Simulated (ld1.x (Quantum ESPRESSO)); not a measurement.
# Building the RRKJ potential for mendelevium (Md) (LDA (PZ), scalar-relativistic).

```
Element                 : Md
Generator               : ld1.x (Quantum ESPRESSO) 7.5
Type                    : norm-conserving RRKJ (Kleinman–Bylander form)
Functional              : LDA (PZ)
Relativity              : scalar-relativistic
Frozen core             : [Xe] 4f14 5d10
Valence charge          : 23
Reference configuration : 5f13 6s2 6p6 6d0 7s2 7p0
Partial waves           : 6p (bound): rc 2.00 bohr; 6d (bound, empty): rc 3.60 bohr; 5f (bound): rc 1.25 bohr; 6s (bound): rc 1.85 bohr
Local potential         : the s channel
Core correction         : none
rho0                    : 0.01
```

Occupied shells without a wave of their own: 7s. They enter only through the test configuration that unscreens the potential.

Poles of the logarithmic derivatives, all-electron (AE) and pseudo (PS). s: poles at -4.6, 0.3, 4.2 (AE) and -4.6, 0.1, 3.1 (PS) Ry. p: poles at -1.9, 1.4 (AE) and -1.9, 1.3 (PS) Ry. d: poles at 0.3, 3.1 (AE) and 0.3, 3.4 (PS) Ry. f: poles at -0.4, 2.1 (AE) and -0.4, 2.1 (PS) Ry. Test radius 3.92 bohr.

* Cutoffs needed: 140 Ry and 180 Ry (the cutoffs (Ry, on a coarse ladder) from which the occupation-weighted sum of valence levels, in a spherical-Bessel basis at the reference potential, stays within 10 and 1 mRy of its value at 400 Ry)
* Ghost test: no extra level below or beside the all-electron valence levels (p, d, f, s tested) (spherical-Bessel basis up to 400 Ry, 20 bohr box)
* Largest excitation error: -6631 meV (all-electron minus pseudo) for 5f11 6s2 6p6 6d0 7s0 7p0, out of 7 test configurations

Run time: the run behind this took 4.2 s of wall time on one thread (processor not recorded).
